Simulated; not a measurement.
Species: Fr+. Configuration: [Rn] (the NIST ground configuration). Calculated with a radial shooting solver on a logarithmic mesh with Libxc functionals: scalar-relativistic Kohn-Sham, LDA (Slater exchange, Perdew-Wang correlation), spin-polarised, spherical densities, finite nucleus; Fermi nuclear charge, rms radius 5.6951 fm.

Local quantities along the radius. ELF = 1/(1 + alpha^2) is the electron localisation function; alpha = (tau - tau_W)/tau_unif compares the Pauli kinetic energy density with that of the uniform gas (summed over spins); 4 pi r^2 rho is in e/bohr; r v_xc is r times the local exchange-correlation potential of spin up (hartree bohr); s = |grad rho|/(2 (3 pi^2)^(1/3) rho^(4/3)) is the reduced gradient. tau is taken from the large components.

r (bohr),ELF,alpha,4 pi r^2 rho,r v_xc,s
0.0005778,1.000,0.01888,7.574,-0.06941,1.243
0.0006781,1.000,0.01953,9.549,-0.07910,1.133
0.0007957,1.000,0.02034,12.00,-0.09003,1.037
0.0009338,1.000,0.02134,15.01,-0.1023,0.9536
0.001096,0.999,0.02259,18.70,-0.1162,0.8819
0.001296,0.999,0.02424,23.42,-0.1324,0.8181
0.001521,0.999,0.02621,28.84,-0.1497,0.7672
0.001785,0.999,0.02872,35.27,-0.1689,0.7252
0.002095,0.999,0.03193,42.77,-0.1900,0.6914
0.002458,0.999,0.03609,51.37,-0.2130,0.6652
0.002885,0.998,0.04157,61.01,-0.2380,0.6462
0.003385,0.998,0.04894,71.52,-0.2647,0.6341
0.003973,0.997,0.05905,82.57,-0.2929,0.6288
0.004662,0.995,0.07327,93.67,-0.3223,0.6302
0.005515,0.991,0.09506,104.6,-0.3537,0.6389
0.006472,0.984,0.1262,113.5,-0.3835,0.6539
0.007595,0.971,0.1740,119.9,-0.4121,0.6749
0.008913,0.942,0.2490,123.2,-0.4387,0.6999
0.01046,0.880,0.3684,123.0,-0.4627,0.7244
0.01227,0.764,0.5553,119.7,-0.4838,0.7386
0.0144,0.594,0.8262,114.7,-0.5033,0.7257
0.0169,0.432,1.148,110.2,-0.5242,0.6649
0.01984,0.344,1.382,109.4,-0.5518,0.5498
0.02346,0.352,1.356,115.0,-0.5938,0.4066
0.02754,0.450,1.105,127.4,-0.6483,0.3095
0.03231,0.593,0.8279,144.2,-0.7129,0.2807
0.03792,0.704,0.6479,159.9,-0.7787,0.3085
0.0445,0.743,0.5884,167.8,-0.8352,0.3683
0.05222,0.697,0.6590,163.9,-0.8748,0.4358
0.06128,0.558,0.8899,150.3,-0.8976,0.4754
0.07191,0.397,1.231,136.4,-0.9176,0.4339
0.08439,0.354,1.350,132.7,-0.9603,0.3067
0.09983,0.475,1.052,143.4,-1.043,0.2100
0.1172,0.640,0.7495,157.0,-1.135,0.2315
0.1375,0.709,0.6399,157.2,-1.199,0.3261
0.1613,0.630,0.7662,137.0,-1.210,0.4367
0.1893,0.407,1.206,108.9,-1.186,0.4664
0.2222,0.297,1.540,94.19,-1.195,0.3054
0.2607,0.442,1.124,99.89,-1.288,0.1579
0.306,0.654,0.7270,110.5,-1.407,0.1976
0.3591,0.717,0.6277,105.7,-1.466,0.3253
0.4247,0.625,0.7747,81.29,-1.427,0.4784
0.4984,0.419,1.179,55.10,-1.331,0.5610
0.5849,0.317,1.468,39.37,-1.263,0.4652
0.6864,0.455,1.094,33.70,-1.272,0.3442
0.8055,0.636,0.7561,30.16,-1.300,0.3829
0.9453,0.643,0.7456,24.15,-1.283,0.5084
1.109,0.508,0.9845,17.00,-1.217,0.6279
1.302,0.373,1.297,11.51,-1.141,0.6547
1.528,0.389,1.252,8.376,-1.096,0.5911
1.807,0.568,0.8713,6.471,-1.077,0.5846
2.121,0.719,0.6250,4.877,-1.049,0.7060
2.489,0.754,0.5710,3.243,-0.9838,0.9461
2.92,0.686,0.6765,1.818,-0.8776,1.339
3.427,0.508,0.9846,0.8346,-0.7388,1.997
4.022,0.255,1.708,0.3053,-0.5826,3.179
4.72,0.074,3.539,0.08613,-0.4259,5.478
5.539,0.012,8.942,0.01803,-0.2844,10.36
6.5,0.001,28.40,0.002680,-0.1702,21.87
7.689,0.000,127.0,0.0002370,-0.08595,54.94

On this mesh the ELF has minima near r = 0.020, 0.084, 0.22, 0.58, 1.3 bohr, which separate the shells, and maxima near 0.044 (0.74), 0.14 (0.71), 0.36 (0.72), 0.95 (0.64), 2.5 (0.75).

Self-consistent cycle (total energy in hartree, residual of the potential): 1: -24227.57180, 1e+01; 2: -24235.02627, 6e+00; 3: -24236.02220, 8e-01; 4: -24235.77001, 2e-01; 5: -24235.77748, 4e-02; 6: -24235.78281, 1e-02; 7: -24235.78294, 5e-03; 8: -24235.78293, 9e-04; 9: -24235.78293, 2e-05; 10: -24235.78293, 1e-05; 11: -24235.78293, 2e-06; 12: -24235.78293, 4e-08; 13: -24235.78293, 5e-09.

The run behind this took 26 s (wall time) on one thread (processor not recorded).
